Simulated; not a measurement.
Values are calculated unless marked as measured or tabulated.
Mn+, 24 electrons, occupied as [Ne] 3s2 3p5 3d5 4s1 5s1 (not the ground configuration). Code: a radial shooting solver on a logarithmic mesh with Libxc functionals. Model: non-relativistic Kohn-Sham, r2SCAN, spin-polarised, spherical densities, point nucleus; open shells are filled with parallel spins first; meta-GGA in the generalised Kohn-Sham scheme.

Radial electron density D(r) = 4 pi r^2 rho(r):

```
   r/bohr * D(r) (the largest magnitude, 32.8, reaches the edge; | marks zero)
 0.005535 |    *
 0.006393 |      *
 0.007383 |       *
 0.008527 |          *
 0.009847 |            *
  0.01146 |                *
  0.01324 |                   *
  0.01529 |                       *
  0.01766 |                            *
  0.02039 |                                 *
  0.02355 |                                     *
   0.0272 |                                          *
  0.03141 |                                             *
  0.03657 |                                                *
  0.04223 |                                                 *
  0.04877 |                                                *
  0.05633 |                                              *
  0.06505 |                                           *
  0.07513 |                                        *
  0.08676 |                                      *
   0.1002 |                                      *
   0.1167 |                                        *
   0.1347 |                                            *
   0.1556 |                                                  *
   0.1797 |                                                     *
   0.2075 |                                                      *
   0.2397 |                                                  *
   0.2768 |                                           *
   0.3196 |                                 *
   0.3721 |                        *
   0.4297 |                   *
   0.4963 |                   *
   0.5732 |                     *
   0.6619 |                       *
   0.7645 |                       *
   0.8829 |                     *
     1.02 |                *
    1.187 |           *
    1.371 |       *
    1.583 |    *
    1.828 |  *
    2.112 | *
    2.439 |*
    2.816 |*
    3.252 *
    3.786 *
    4.373 *
     5.05 *
    5.832 *
    6.736 *
    7.779 *
    8.984 *
    10.38 *
    12.08 *
    13.95 *
```

D(r) has 4 maxima, at r = 0.0429, 0.198, 0.723, 5.51 bohr, and minima at 0.0947, 0.477, 3.97 bohr, inside which lie 2.13, 10.70, 23.04 electrons.

The calculation behind this took 0.21 s (wall time) on one thread (processor not recorded).
